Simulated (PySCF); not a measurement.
## Fr: ionisation energy

Fr [Rn] 7s1 (2S) → Fr⁺ [Rn] (1S), as a difference of total energies. Calculation: PySCF 2.14, in ANO-RCC-VTZP; the spin-free X2C one-electron Hamiltonian (Gaussian nucleus). Correlated levels: valence and next inner shell: [Xe] 4f14 5d10 frozen. The calculations carry no spin-orbit coupling.

```json
{"method": "UHF", "ionisation energy (eV)": "3.575", "error (eV)": "-0.498"}
{"method": "LDA", "ionisation energy (eV)": "4.251", "error (eV)": "+0.178"}
{"method": "PBE", "ionisation energy (eV)": "4.114", "error (eV)": "+0.041"}
{"method": "PBE0", "ionisation energy (eV)": "4.027", "error (eV)": "-0.046"}
{"method": "r2SCAN", "ionisation energy (eV)": "3.912", "error (eV)": "-0.161"}
{"method": "MP2 (valence and next inner shell)", "ionisation energy (eV)": "3.909", "error (eV)": "-0.164"}
{"method": "SCS-MP2 (valence and next inner shell)", "ionisation energy (eV)": "3.839", "error (eV)": "-0.234"}
```

Reference: 4.073 eV (measured; NIST Atomic Spectra Database, ionization energies).

Errors of the correlated levels include the incompleteness of this basis and the frozen core.
